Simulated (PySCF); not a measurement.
**Removing the step error of a finite difference**

System: C4H11AlFN, singlet, at a GFN2-xTB geometry (such geometries of metal compounds can be far from the true shape), atoms displaced at random by about 0.08 Å a coordinate. Level: HF/STO-3G, gradient in PySCF. Sums are taken with unrounded values, so a last digit can differ.

Central differences of the energy along y of atom 11 gave a gradient component of 0.008155 Eh/bohr at step 0.05 and 0.008261 Eh/bohr at step 0.2 (atomic units).

Question: Extrapolate to zero step.

Answer: The leading error of a symmetric difference goes as h², so A(h) = A0 + c h². Then c = (0.008261 - (0.008155))/(0.2² - 0.05²) = 0.00285 (atomic units) and A0 = 0.008155 - c × 0.05² = 0.008147 Eh/bohr. The analytic value from the same program and level is 0.008147 Eh/bohr: the smaller step missed it by 0.000007, the extrapolation by 0.000000.
